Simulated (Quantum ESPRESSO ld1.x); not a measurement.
Input (ld1.x (Quantum ESPRESSO 7.5)):

```
 &input
    atom='Fm',
    iswitch=1,
    rel=2,
    dft='PZ',
    config='1s1.5 2s2 2p6 3d0.5 3s0 3p0 4d0 4f0',
    rel_dist='average',
    verbosity='high',
    lsmall=.true.,
    prefix='ld1',
    max_out_wfc=37,
    file_charge='ld1.rho',
 /
```

Command: `OMP_NUM_THREADS=1 ld1.x < ld1.in > ld1.out`

It prints (banner and zero overlaps left out):

```
     Program LD1 v.7.5 starts

     --------------------------- All-electron run ----------------------------

     dirac relativistic calculation

     atomic number is100.00
     dft =PZ   lsd =0 sic =0 latt =0  beta=0.20 tr2=1.0E-14
     Exchange-correlation= PZ
                           (   1   1   0   0   0   0   0)
     mesh =2153 r(mesh) = 100.56757 a.u. xmin = -8.00 dx = 0.00800
     1 Ry =  13.60569312 eV, c = 137.03599908

     n l j   nl                  e(Ry)          e(Ha)          e(eV)
     Spin orbit split results
     1 0 0.5 1S 1( 1.50)  -11275.065244420   -5637.532622210-153405.0776573
     2 0 0.5 2S 1( 2.00)   -2734.004258055   -1367.002129027 -37198.0229321
     2 1 0.5 2P 1( 2.00)   -2683.329349547   -1341.664674774 -36508.5556779
     2 1 1.5 2P 1( 4.00)   -2231.826392900   -1115.913196450 -30365.5450056
     3 2 1.5 3D 1( 0.20)    -957.351906922    -478.675953461 -13025.4362563
     3 2 2.5 3D 1( 0.30)    -930.427219808    -465.213609904 -12659.1072260
     3 0 0.5 3S 1( 0.00)   -1121.245939951    -560.622969976 -15255.3281744
     3 1 0.5 3P 1( 0.00)   -1103.643155823    -551.821577912 -15015.8300954
     3 1 1.5 3P 1( 0.00)    -976.543090187    -488.271545094 -13286.5456065
     4 2 1.5 4D 1( 0.00)    -533.897839279    -266.948919639  -7264.0501603
     4 2 2.5 4D 1( 0.00)    -522.450628506    -261.225314253  -7108.3029234
     4 3 2.5 4F 1( 0.00)    -518.657893293    -259.328946646  -7056.7001320
     4 3 3.5 4F 1( 0.00)    -513.695528291    -256.847764146  -6989.1837166
     Averaged results
     1 0     1S 1( 1.50)  -11275.065244420   -5637.532622210-153405.0776573
     2 0     2S 1( 2.00)   -2734.004258055   -1367.002129027 -37198.0229321
     2 1     2P 1( 6.00)   -2382.327378449   -1191.163689225 -32413.2152297
     3 2     3D 1( 0.50)    -941.197094654    -470.598547327 -12805.6388381
     3 0     3S 1( 0.00)   -1121.245939951    -560.622969976 -15255.3281744
     3 1     3P 1( 0.00)   -1018.909778733    -509.454889366 -13862.9737695
     4 2     4D 1( 0.00)    -527.029512815    -263.514756407  -7170.6018181
     4 3     4F 1( 0.00)    -515.822256149    -257.911128074  -7018.1193232

     final scf error:  8.3E-17 reached in  12 iterations

     Etot =  -39236.660578 Ry,  -19618.330289 Ha, -533841.962998 eV

     Ekin =   54481.974636 Ry,   27240.987318 Ha,  741265.027630 eV
     Encl =  -95575.014997 Ry,  -47787.507499 Ha,-1300364.324281 eV
     Eh   =    2207.804927 Ry,    1103.902463 Ha,   30038.716311 eV
     Exc  =    -351.425144 Ry,    -175.712572 Ha,   -4781.382658 eV

     normalization and overlap integrals

     s(1S/1S) =  1.000000  <r> =   0.0119  <r2> =    0.0002  r(max) =   0.0069
     LC norm =  0.84340288 + SC norm =  0.15659712 =  1.00000000
     s(2S/2S) =  1.000000  <r> =   0.0485  <r2> =    0.0029  r(max) =   0.0419
     LC norm =  0.96146717 + SC norm =  0.03853283 =  1.00000000
     s(2P/2P) =  1.000000  <r> =   0.0387  <r2> =    0.0019  r(max) =   0.0297
     LC norm =  0.96143289 + SC norm =  0.03856711 =  1.00000000
     s(2P/2P) =  1.000000  <r> =   0.0497  <r2> =    0.0030  r(max) =   0.0390
     LC norm =  0.96831143 + SC norm =  0.03168857 =  1.00000000
     s(3D/3D) =  1.000000  <r> =   0.1067  <r2> =    0.0132  r(max) =   0.0910
     LC norm =  0.98681197 + SC norm =  0.01318803 =  1.00000000
     s(3D/3D) =  1.000000  <r> =   0.1115  <r2> =    0.0143  r(max) =   0.0947
     LC norm =  0.98723065 + SC norm =  0.01276935 =  1.00000000
     s(3S/3S) =  1.000000  <r> =   0.1193  <r2> =    0.0164  r(max) =   0.1138
     LC norm =  0.98451205 + SC norm =  0.01548795 =  1.00000000
     s(3P/3P) =  1.000000  <r> =   0.1102  <r2> =    0.0143  r(max) =   0.1042
     LC norm =  0.98462129 + SC norm =  0.01537871 =  1.00000000
     s(3P/3P) =  1.000000  <r> =   0.1265  <r2> =    0.0186  r(max) =   0.1213
     LC norm =  0.98648517 + SC norm =  0.01351483 =  1.00000000
     s(4D/4D) =  1.000000  <r> =   0.2182  <r2> =    0.0548  r(max) =   0.2211
     LC norm =  0.99270704 + SC norm =  0.00729296 =  1.00000000
     s(4D/4D) =  1.000000  <r> =   0.2241  <r2> =    0.0577  r(max) =   0.2265
     LC norm =  0.99288124 + SC norm =  0.00711876 =  1.00000000
     s(4F/4F) =  1.000000  <r> =   0.1927  <r2> =    0.0414  r(max) =   0.1712
     LC norm =  0.99300566 + SC norm =  0.00699434 =  1.00000000
     s(4F/4F) =  1.000000  <r> =   0.1957  <r2> =    0.0426  r(max) =   0.1739
     LC norm =  0.99307659 + SC norm =  0.00692341 =  1.00000000

     LC charge =  9.47768173 + SC charge =  0.52231827 = 10.00000000

     ------------------------ End of All-electron run ------------------------
```

Run on one thread of a shared host, so times are rough (Intel(R) Xeon(R) Processor @ 2.60GHz): 0.48 s of CPU time, 1.2 s wall, 12 iterations on 2153 mesh points.
